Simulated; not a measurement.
cis-FeH2(CO)4 (C4H2FeO4): single points at one geometry.

```yaml
crystal:
  periodic: [false, false, false]
  atoms:
    - {symbol: C, position_ang: [0.222651, -0.007915, -1.741812]}
    - {symbol: C, position_ang: [-1.737007, 0.002357, 0.257182]}
    - {symbol: C, position_ang: [0.407029, 1.736836, 0.390094]}
    - {symbol: C, position_ang: [0.404610, -1.733864, 0.405587]}
    - {symbol: Fe, position_ang: [0.075355, 0.000270, 0.073825]}
    - {symbol: O, position_ang: [0.362049, -0.013036, -2.874611]}
    - {symbol: O, position_ang: [-2.866813, 0.003871, 0.419126]}
    - {symbol: O, position_ang: [0.683863, 2.812267, 0.655946]}
    - {symbol: O, position_ang: [0.679958, -2.807261, 0.681023]}
    - {symbol: H, position_ang: [0.176954, 0.006970, 1.588103]}
    - {symbol: H, position_ang: [1.591350, -0.000476, 0.145538]}
basis:
  gaussian: {orbitals: def2-TZVP, initial_orbitals: start.molden}
hamiltonian: {xc: pbe, dispersion: d4}
scf: {omitted_lower_state_checks: [starts]}
output: {forces: true, orbitals: {seedname: orbitals}}
```

The file start.molden holds the orbitals of an earlier run on this structure, at another level or in another basis.

```sh
$ dft run in.yaml --threads 4 --pin off --events-out ev --progress --plain --max-ram 4787MiB
```

Shortened log:

```
Functional definition: PBE
1848 factors; their error is unknown
mean field evaluation 1: about -46744.3206 eV, gradient 1.5e1 eV
mean field evaluation 2: about -46744.7019 eV, gradient 4.9e-1 eV
mean field evaluation 4: about -46744.6905 eV, gradient 2.1e-1 eV
mean field evaluation 8: about -46744.6905 eV, gradient 8.1e-6 eV
mean field -46744.69051377 eV, -1717.8356916917 hartree, gradient 8.1e-6 eV, S^2 0.000000; 0 other end points of the search recorded, 0 dependent functions left out
reference -46744.69055484 eV, -1717.8356932011 hartree; 42, 42 occupied and 263, 263 virtual orbitals, 1848 factors
Total energy: -46744.99820955 eV, -1717.8469993033 hartree
Atom 0 at     0.222651    -0.007915    -1.741812 Å, force    -0.159487     0.005563     1.230587 eV/Å
Atom 1 at    -1.737007     0.002357     0.257182 Å, force     1.227068    -0.001696    -0.184292 eV/Å
Atom 2 at     0.407029     1.736836     0.390094 Å, force    -0.284409    -1.101884    -0.273659 eV/Å
Atom 3 at     0.404610    -1.733864     0.405587 Å, force    -0.282898     1.099938    -0.283573 eV/Å
Atom 4 at     0.075355     0.000270     0.073825 Å, force    -0.194434    -0.000635    -0.189503 eV/Å
Atom 5 at     0.362049    -0.013036    -2.874611 Å, force     0.116168    -0.004564    -1.007264 eV/Å
Atom 6 at    -2.866813     0.003871     0.419126 Å, force    -1.004813     0.001314     0.136279 eV/Å
Atom 7 at     0.683863     2.812267     0.655946 Å, force     0.229906     0.875464     0.221052 eV/Å
Atom 8 at     0.679958    -2.807261     0.681023 Å, force     0.228719    -0.873943     0.228918 eV/Å
Atom 9 at     0.176954     0.006970     1.588103 Å, force     0.028696     0.000386     0.094843 eV/Å
Atom 10 at     1.591350    -0.000476     0.145538 Å, force     0.095484     0.000056     0.026612 eV/Å
Dipole moment:    -0.004713    -0.000018    -0.004561 e Å
Checks for a lower state left out: starts
```

Hardware: 4 threads of Arm Neoverse V1 on a shared host. Wall time 5.5 s.

As the first input, with `gaussian: {orbitals: def2-SVP, initial_orbitals: start.molden}`, `output: {orbitals: {seedname: orbitals}}` (abridged; 1.9 s):

```
Functional definition: PBE
mean field -46725.38700756 eV, -1717.1263009230 hartree, gradient 2.3e-5 eV, S^2 0.000000
Total energy: -46725.69470436 eV, -1717.1376085717 hartree
Checks for a lower state left out: starts
```

First input, but with `correlation: {method: mp2}`, `output: {orbitals: {seedname: orbitals}}` and without the key `hamiltonian` (abridged; 11 s):

```
Functional definition: HF
mean field -46654.55400622 eV, -1714.5232361362 hartree, gradient 7.7e-6 eV, S^2 0.000000
13 core orbitals not correlated: weight in the atoms' cores, before any rotation towards them, 1.000 or more for the frozen orbitals, at most 0.000 for the correlated occupied ones
second order -62.44796014 eV of doubles, -0.00000000 eV of singles
Total energy: -46717.00196637 eV, -1716.8181563427 hartree
Checks for a lower state left out: starts
```

As the first input, with `hamiltonian: {xc: {name: B2PLYP}}` and without the key `output` (abridged; 14 s):

```
Functional definition: B2PLYP
mean field -46727.45753534 eV, -1717.2023914156 hartree, gradient 1.8e-6 eV, S^2 0.000000
13 core orbitals not correlated: weight in the atoms' cores, before any rotation towards them, 1.000 or more for the frozen orbitals, at most 0.000 for the correlated occupied ones
second order -84.84554310 eV of doubles, -0.00000000 eV of singles
Total energy: -46750.36601422 eV, -1718.0442624862 hartree
Checks for a lower state left out: starts
```

As the first input, with `hamiltonian: {xc: {name: revPBE}, dispersion: d4}`, `output: {orbitals: {seedname: orbitals}}` (abridged; 3.9 s):

```
Functional definition: revPBE
mean field -46758.06395513 eV, -1718.3271565969 hartree, gradient 5.3e-5 eV, S^2 0.000000
Total energy: -46758.92645562 eV, -1718.3588529052 hartree
Checks for a lower state left out: starts
```

The first input with `hamiltonian: {xc: pbe0, dispersion: d4}`, `output: {orbitals: {seedname: orbitals}}` (abridged; 8 s):

```
Functional definition: PBE0
mean field -46742.27479175 eV, -1717.7469155449 hartree, gradient 2.3e-5 eV, S^2 0.000000
Total energy: -46742.53944244 eV, -1717.7566412787 hartree
Checks for a lower state left out: starts
```

As the first input, with `hamiltonian: {xc: pbe}`, `correlation: {method: rpa}` and without the key `output` (abridged; 13 s):

```
Functional definition: PBE
mean field -46744.69048432 eV, -1717.8356906095 hartree, gradient 3.0e-6 eV, S^2 0.000000
13 core orbitals not correlated: weight in the atoms' cores, before any rotation towards them, 1.000 or more for the frozen orbitals, at most 0.000 for the correlated occupied ones
Total energy: -46738.44604574 eV, -1717.6062117244 hartree
Checks for a lower state left out: starts
```

Geometry: B3LYP-D4/def2-SVP.

Correlated methods freeze 13 core orbitals; core or outer-core shells of Fe are correlated, in sets that lack core-valence functions. At MP2/def2-TZVP, B2PLYP/def2-TZVP, RPA@PBE/def2-TZVP the test of the restricted singlet for broken spin symmetry was undecided. No other spin state of charge 0 was run.
